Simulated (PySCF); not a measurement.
PySCF input (M06-L/def2-TZVPD):

```python
from pyscf import gto, scf, dft

mol = gto.M(
    atom='''
    P    -0.06749770   -0.08696972   -0.56484595
    O     0.05549852    0.13697337    0.97144688
    H     1.31307843    0.16633008   -0.82689104
    H    -0.74460107    0.04242879    1.52800534
    ''',
    basis='def2-tzvpd',
    charge=1,
    spin=0,
    verbose=4,
)

mf = dft.RKS(mol, xc='m06l').density_fit(auxbasis='def2-universal-jkfit')
mf.grids.level = 4
mf.conv_tol = 1e-9
mf.max_cycle = 100
mf.max_memory = 1500
mf.kernel()
if not mf.converged:
    mf = mf.newton()
    mf.kernel(mf.make_rdm1())
mf.analyze()
```

Output:

```
PySCF version 2.14.0

[INPUT] verbose = 4
[INPUT] num. atoms = 4
[INPUT] num. electrons = 24
[INPUT] charge = 1
[INPUT] spin (= nelec alpha-beta = 2S) = 0
[INPUT] symmetry False subgroup None
[INPUT] Mole.unit = angstrom
[INPUT] Symbol           X                Y                Z      unit          X                Y                Z       unit  Magmom
[INPUT]  1 P     -0.067497700000  -0.086969720000  -0.564845950000 AA   -0.127552167038  -0.164348951930  -1.067404148070 Bohr   0.0
[INPUT]  2 O      0.055498520000   0.136973370000   0.971446880000 AA    0.104877003119   0.258842155659   1.835768547763 Bohr   0.0
[INPUT]  3 H      1.313078430000   0.166330080000  -0.826891040000 AA    2.481358612774   0.314318297477  -1.562597600457 Bohr   0.0
[INPUT]  4 H     -0.744601070000   0.042428790000   1.528005340000 AA   -1.407092094358   0.080178792897   2.887511609473 Bohr   0.0

nuclear repulsion = 56.3568767325299
number of shells = 39
number of NR pGTOs = 146
number of NR cGTOs = 101
basis = def2-tzvpd
ecp = {}

******** <class 'pyscf.df.df_jk.DFRKS'> ********
method = DFRKS
initial guess = minao
damping factor = 0
level_shift factor = 0
DIIS = <class 'pyscf.scf.diis.CDIIS'>
diis_start_cycle = 1
diis_space = 8
diis_damp = 0
SCF conv_tol = 1e-09
SCF conv_tol_grad = None
SCF max_cycles = 100
direct_scf = False
XC library pyscf.dft.libxc version 7.1.2
    S. Lehtola, C. Steigemann, M. J. T. Oliveira, and M. A. L. Marques,  SoftwareX 7, 1–5 (2018)
XC functionals = m06l
    Y. Zhao and D. G. Truhlar,  J. Chem. Phys. 125, 194101 (2006)
    Y. Zhao and D. G. Truhlar,  J. Chem. Phys. 125, 194101 (2006)
    Y. Zhao and D. G. Truhlar,  Theor. Chem. Acc. 120, 215 (2008)
radial grids:
    Treutler-Ahlrichs [JCP 102, 346 (1995); DOI:10.1063/1.469408] (M4) radial grids

becke partition: Becke, JCP 88, 2547 (1988); DOI:10.1063/1.454033
pruning grids: <function nwchem_prune>
grids dens level: 4
symmetrized grids: False
atomic radii adjust function: <function treutler_atomic_radii_adjust>
small_rho_cutoff = 0
Set gradient conv threshold to 3.16228e-05
Initial guess from minao.
tot grids = 88752
init E= -417.916983564032
  HOMO = -0.303590608141199  LUMO = -0.181827989058462  gap/eV = 3.31333
cycle= 1 E= -417.384511794318  delta_E= 0.532  |g|= 0.675  |ddm|= 1.75
  HOMO = -0.487734564365425  LUMO = -0.409637347121304  gap/eV = 2.12513
cycle= 2 E= -416.56714641199  delta_E= 0.817  |g|= 1.97  |ddm|= 1.41
  HOMO = -0.543587728956425  LUMO = -0.435877071224091  gap/eV = 2.93096
cycle= 3 E= -417.463251392922  delta_E= -0.896  |g|= 0.181  |ddm|= 1.09
  HOMO = -0.536196734460852  LUMO = -0.424552874511612  gap/eV = 3.03798
cycle= 4 E= -417.471251328317  delta_E= -0.008  |g|= 0.0604  |ddm|= 0.245
  HOMO = -0.537723946464141  LUMO = -0.427750913026692  gap/eV = 2.99252
cycle= 5 E= -417.472165787582  delta_E= -0.000914  |g|= 0.0153  |ddm|= 0.0881
  HOMO = -0.536770921290902  LUMO = -0.426801455614338  gap/eV = 2.99242
cycle= 6 E= -417.472237992649  delta_E= -7.22e-05  |g|= 0.00243  |ddm|= 0.0187
  HOMO = -0.536889965686754  LUMO = -0.426946940627793  gap/eV = 2.99170
cycle= 7 E= -417.472239641918  delta_E= -1.65e-06  |g|= 0.000536  |ddm|= 0.00536
  HOMO = -0.536836730552224  LUMO = -0.426879716825454  gap/eV = 2.99208
cycle= 8 E= -417.472239698473  delta_E= -5.66e-08  |g|= 0.000109  |ddm|= 0.00127
  HOMO = -0.536833220056302  LUMO = -0.426876971575233  gap/eV = 2.99206
cycle= 9 E= -417.472239701896  delta_E= -3.42e-09  |g|= 1.83e-05  |ddm|= 0.000466
  HOMO = -0.536829713362337  LUMO = -0.426874121077667  gap/eV = 2.99204
cycle= 10 E= -417.472239701996  delta_E= -1.01e-10  |g|= 6.76e-06  |ddm|= 7.38e-05
  HOMO = -0.53683072506594  LUMO = -0.426875163427091  gap/eV = 2.99204
Extra cycle  E= -417.472239701999  delta_E= -2.73e-12  |g|= 6.76e-06  |ddm|= 1.43e-05
converged SCF energy = -417.472239701999
**** SCF Summaries ****
Total Energy =                        -417.472239701999115
Nuclear Repulsion Energy =              56.356876732529940
One-electron Energy =                 -680.956217307649240
Two-electron Energy =                  207.127100873120185
Two-electron Coulomb Energy =          239.421099664712273
DFT Exchange-Correlation Energy =      -32.293998791592088
HOMO-LUMO gap [eV] =                     2.992043232800612
**** MO energy ****
MO #1   energy= -77.1239504215254  occ= 2
MO #2   energy= -19.3168879777663  occ= 2
MO #3   energy= -6.87185244366783  occ= 2
MO #4   energy= -4.98911109308575  occ= 2
MO #5   energy= -4.98129195879445  occ= 2
MO #6   energy= -4.97446222797733  occ= 2
MO #7   energy= -1.33085247520852  occ= 2
MO #8   energy= -0.900373022780535 occ= 2
MO #9   energy= -0.733289796876527 occ= 2
MO #10  energy= -0.684893065837759 occ= 2
MO #11  energy= -0.654290478591046 occ= 2
MO #12  energy= -0.53683072506594  occ= 2
MO #13  energy= -0.426875163427091 occ= 0
MO #14  energy= -0.277797145161166 occ= 0
MO #15  energy= -0.205896518460506 occ= 0
MO #16  energy= -0.166476009595174 occ= 0
MO #17  energy= -0.130101046141761 occ= 0
MO #18  energy= -0.113187657908546 occ= 0
MO #19  energy= -0.0951836363244349 occ= 0
MO #20  energy= -0.0895167968002615 occ= 0
MO #21  energy= -0.065236406370539 occ= 0
MO #22  energy= -0.0423244156950401 occ= 0
MO #23  energy= -0.0375674210498221 occ= 0
MO #24  energy= -0.0272216931903018 occ= 0
MO #25  energy= 0.00417127061981062 occ= 0
MO #26  energy= 0.0201400550080573 occ= 0
MO #27  energy= 0.0461224302660027 occ= 0
MO #28  energy= 0.0578929265377184 occ= 0
MO #29  energy= 0.0740233499887707 occ= 0
MO #30  energy= 0.0855420090335972 occ= 0
MO #31  energy= 0.124044956305241  occ= 0
MO #32  energy= 0.128104850347329  occ= 0
MO #33  energy= 0.134945575200691  occ= 0
MO #34  energy= 0.155922677036353  occ= 0
MO #35  energy= 0.162400681701103  occ= 0
MO #36  energy= 0.171549264236925  occ= 0
MO #37  energy= 0.17352573912753   occ= 0
MO #38  energy= 0.208634350307225  occ= 0
MO #39  energy= 0.223577686499796  occ= 0
MO #40  energy= 0.267238127905489  occ= 0
MO #41  energy= 0.272687654338317  occ= 0
MO #42  energy= 0.323336776456877  occ= 0
MO #43  energy= 0.36735190675431   occ= 0
MO #44  energy= 0.381039890074269  occ= 0
MO #45  energy= 0.408165398929448  occ= 0
MO #46  energy= 0.455149243148053  occ= 0
MO #47  energy= 0.498337081920728  occ= 0
MO #48  energy= 0.502638895347559  occ= 0
MO #49  energy= 0.562969399199909  occ= 0
MO #50  energy= 0.572413800223186  occ= 0
MO #51  energy= 0.698786476343322  occ= 0
MO #52  energy= 0.783257340642365  occ= 0
MO #53  energy= 0.970141709139661  occ= 0
MO #54  energy= 0.992626386028557  occ= 0
MO #55  energy= 1.01027591632644   occ= 0
MO #56  energy= 1.03870014793861   occ= 0
MO #57  energy= 1.04151328047515   occ= 0
MO #58  energy= 1.05825537850677   occ= 0
MO #59  energy= 1.07705508707581   occ= 0
MO #60  energy= 1.13756210973147   occ= 0
MO #61  energy= 1.21227979967637   occ= 0
MO #62  energy= 1.22017738532272   occ= 0
MO #63  energy= 1.30369112196245   occ= 0
MO #64  energy= 1.33322151564862   occ= 0
MO #65  energy= 1.36710290585297   occ= 0
MO #66  energy= 1.38197181226578   occ= 0
MO #67  energy= 1.49727276308069   occ= 0
MO #68  energy= 1.53847473368703   occ= 0
MO #69  energy= 1.57584883637272   occ= 0
MO #70  energy= 1.74272144555868   occ= 0
MO #71  energy= 1.84242287563594   occ= 0
MO #72  energy= 1.86050083646658   occ= 0
MO #73  energy= 1.88710785379896   occ= 0
MO #74  energy= 1.97628856079569   occ= 0
MO #75  energy= 2.03119281746568   occ= 0
MO #76  energy= 2.19128871027897   occ= 0
MO #77  energy= 2.32906240040914   occ= 0
MO #78  energy= 2.48513201949947   occ= 0
MO #79  energy= 2.58316524347918   occ= 0
MO #80  energy= 2.62407550827691   occ= 0
MO #81  energy= 2.66622567647573   occ= 0
MO #82  energy= 2.85800942547161   occ= 0
MO #83  energy= 3.35617956679533   occ= 0
MO #84  energy= 3.67634936471055   occ= 0
MO #85  energy= 4.95492818589084   occ= 0
MO #86  energy= 5.00297730929374   occ= 0
MO #87  energy= 5.14338554645118   occ= 0
MO #88  energy= 5.14795122344795   occ= 0
MO #89  energy= 5.21682535622007   occ= 0
MO #90  energy= 5.31962578950033   occ= 0
MO #91  energy= 6.02018086471027   occ= 0
MO #92  energy= 6.24004089001349   occ= 0
MO #93  energy= 6.34306073622584   occ= 0
MO #94  energy= 6.41386220896121   occ= 0
MO #95  energy= 6.68546001495024   occ= 0
MO #96  energy= 6.87137177757822   occ= 0
MO #97  energy= 7.01434829915713   occ= 0
MO #98  energy= 7.17123257279331   occ= 0
MO #99  energy= 7.70361235567634   occ= 0
MO #100 energy= 14.6573552837321   occ= 0
MO #101 energy= 43.6499306537972   occ= 0
 ** Mulliken pop on meta-lowdin orthogonal AOs  **
 ** Mulliken pop  **
pop of  0 P 1s            1.99996
pop of  0 P 2s            1.99639
pop of  0 P 3s            1.71973
pop of  0 P 4s            0.01050
pop of  0 P 5s            0.00159
pop of  0 P 6s            0.00065
pop of  0 P 2px           1.99990
pop of  0 P 2py           1.99977
pop of  0 P 2pz           1.99988
pop of  0 P 3px           1.14736
pop of  0 P 3py           0.39726
pop of  0 P 3pz           0.62283
pop of  0 P 4px           0.01790
pop of  0 P 4py           0.00860
pop of  0 P 4pz           0.01129
pop of  0 P 5px           0.00028
pop of  0 P 5py           0.00025
pop of  0 P 5pz           0.00371
pop of  0 P 6px           0.00066
pop of  0 P 6py           0.00027
pop of  0 P 6pz           0.00038
pop of  0 P 3dxy          0.00161
pop of  0 P 3dyz          0.01272
pop of  0 P 3dz^2         0.01115
pop of  0 P 3dxz          0.00979
pop of  0 P 3dx2-y2       0.00983
pop of  0 P 4dxy          0.00009
pop of  0 P 4dyz          0.00138
pop of  0 P 4dz^2         0.00111
pop of  0 P 4dxz          0.00250
pop of  0 P 4dx2-y2       0.00056
pop of  0 P 5dxy          0.00001
pop of  0 P 5dyz          0.00015
pop of  0 P 5dz^2         0.00205
pop of  0 P 5dxz          0.00011
pop of  0 P 5dx2-y2       0.00003
pop of  0 P 4f-3          0.00009
pop of  0 P 4f-2          0.00003
pop of  0 P 4f-1          0.00061
pop of  0 P 4f+0          0.00066
pop of  0 P 4f+1          0.00039
pop of  0 P 4f+2          0.00011
pop of  0 P 4f+3          0.00022
pop of  1 O 1s            1.99997
pop of  1 O 2s            1.65794
pop of  1 O 3s            0.00307
pop of  1 O 4s            0.00165
pop of  1 O 5s            0.00046
pop of  1 O 6s            0.00044
pop of  1 O 2px           1.67366
pop of  1 O 2py           1.62020
pop of  1 O 2pz           1.48009
pop of  1 O 3px           0.00410
pop of  1 O 3py           0.00031
pop of  1 O 3pz           0.00429
pop of  1 O 4px           0.00299
pop of  1 O 4py           0.00257
pop of  1 O 4pz           0.00133
pop of  1 O 5px           0.00047
pop of  1 O 5py           0.00049
pop of  1 O 5pz           0.00247
pop of  1 O 3dxy          0.00210
pop of  1 O 3dyz          0.00369
pop of  1 O 3dz^2         0.00618
pop of  1 O 3dxz          0.00393
pop of  1 O 3dx2-y2       0.00436
pop of  1 O 4dxy          0.00045
pop of  1 O 4dyz          0.00072
pop of  1 O 4dz^2         0.00138
pop of  1 O 4dxz          0.00056
pop of  1 O 4dx2-y2       0.00071
pop of  1 O 5dxy          0.00006
pop of  1 O 5dyz          0.00013
pop of  1 O 5dz^2         0.00066
pop of  1 O 5dxz          0.00074
pop of  1 O 5dx2-y2       0.00024
pop of  1 O 4f-3          0.00004
pop of  1 O 4f-2          0.00003
pop of  1 O 4f-1          0.00035
pop of  1 O 4f+0          0.00052
pop of  1 O 4f+1          0.00032
pop of  1 O 4f+2          0.00027
pop of  1 O 4f+3          0.00012
pop of  2 H 1s            0.92493
pop of  2 H 2s            0.01518
pop of  2 H 3s            0.00098
pop of  2 H 2px           0.00519
pop of  2 H 2py           0.00023
pop of  2 H 2pz           0.00088
pop of  2 H 3px           0.00063
pop of  2 H 3py           0.00084
pop of  2 H 3pz           0.00147
pop of  3 H 1s            0.54723
pop of  3 H 2s            0.00979
pop of  3 H 3s            0.00710
pop of  3 H 2px           0.00079
pop of  3 H 2py           0.00021
pop of  3 H 2pz           0.00195
pop of  3 H 3px           0.00123
pop of  3 H 3py           0.00108
pop of  3 H 3pz           0.00188
 ** Mulliken atomic charges  **
charge of    0P =      1.00563
charge of    1O =     -0.48404
charge of    2H =      0.04968
charge of    3H =      0.42873

WARN: System has nonzero charge 1; the dipole moment is origin-dependent.
Location of origin: [0. 0. 0.]

Dipole moment(X, Y, Z, Debye): -0.88033, -0.22177, -0.29977
```
